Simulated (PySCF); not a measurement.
## Ionisation energy of Po by level of theory

Po [Xe] 4f14 5d10 6s2 6p4 (3P) → Po⁺ [Xe] 4f14 5d10 6s2 6p3 (4S), as a difference of total energies. Computed with PySCF 2.14 in aug-cc-pVQZ-DK3, with scalar relativity by spin-free X2C-1e. Correlated levels: valence: [Xe] 4f14 5d10 frozen. The calculations carry no spin-orbit coupling.

```
           method  ionisation energy (eV)
              UHF                   7.278
    MP2 (valence)                   8.008
SCS-MP2 (valence)                   8.084
   CCSD (valence)                   8.125
CCSD(T) (valence)                   8.163
```

Problem. How much does correlation contribute at CCSD(T) (valence)?

Solution. 8.163 − (7.278) = 0.885 eV, measured against UHF.

Spin-orbit coupling is strong in these open shells (close to jj coupling). The scalar numbers leave it out and a first-order estimate fails, so it can dominate the gap to the real levels.

Errors of the correlated levels include the incompleteness of this basis and the frozen core.

For comparison: 8.418 eV (measured; NIST Atomic Spectra Database, ionization energies).
